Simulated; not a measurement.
Family: H-ended zinc-blende III-V and SiC nanodots of 26 atoms. All species are isolated molecules in the gas phase. Each species was relaxed from one start; no search for lower structures was made at this level. In the def2 sets, heavy atoms carry core potentials. All members: neutral, multiplicity 1. Level: PBE0-D3(BJ)/def2-SVP // PBE-D3(BJ)/def2-SVP, beside PBE-D3(BJ)/def2-SVP at the same geometries.  Orbital energies are measured against the vacuum level.

```json
[
 {"species": "As13In13H30 nanodot", "LUMO, PBE (eV)": "-2.80", "LUMO, PBE0-D3(BJ) (eV)": "-2.12"},
 {"species": "Ga13Sb13H30 nanodot", "LUMO, PBE (eV)": "-2.67", "LUMO, PBE0-D3(BJ) (eV)": "-2.02"},
 {"species": "Al13As13H30 nanodot", "LUMO, PBE (eV)": "-2.41", "LUMO, PBE0-D3(BJ) (eV)": "-1.77"},
 {"species": "As13Ga13H30 nanodot", "LUMO, PBE (eV)": "-2.29", "LUMO, PBE0-D3(BJ) (eV)": "-1.60"},
 {"species": "Ga13P13H30 nanodot", "LUMO, PBE (eV)": "-2.05", "LUMO, PBE0-D3(BJ) (eV)": "-1.36"},
 {"species": "B13P13H30 nanodot", "LUMO, PBE (eV)": "-1.62", "LUMO, PBE0-D3(BJ) (eV)": "withheld"},
 {"species": "Ga13N13H30 nanodot", "LUMO, PBE (eV)": "-1.43", "LUMO, PBE0-D3(BJ) (eV)": "-0.57"}
]
```

Question: Fit y = a + b·x, y being the LUMO at the first level, to the 6 complete rows by least squares, with x = the PBE value in eV. Give a, b and the rms residual, and predict the withheld value.

Answer: Means of the 6 rows: x̄ = -2.275, ȳ = -1.5733 eV. Σ(x − x̄)² = 1.2147 and Σ(x − x̄)(y − ȳ) = 1.3862, so b = 1.141 and a = ȳ − b·x̄ = 1.022 eV. The rms residual is 0.037 eV. At x = -1.62 the line gives -0.83 eV. The run for B13P13H30 nanodot gave -0.85 eV, so the line is off by 0.02 eV, within twice the rms residual.

Codes: unnamed code.
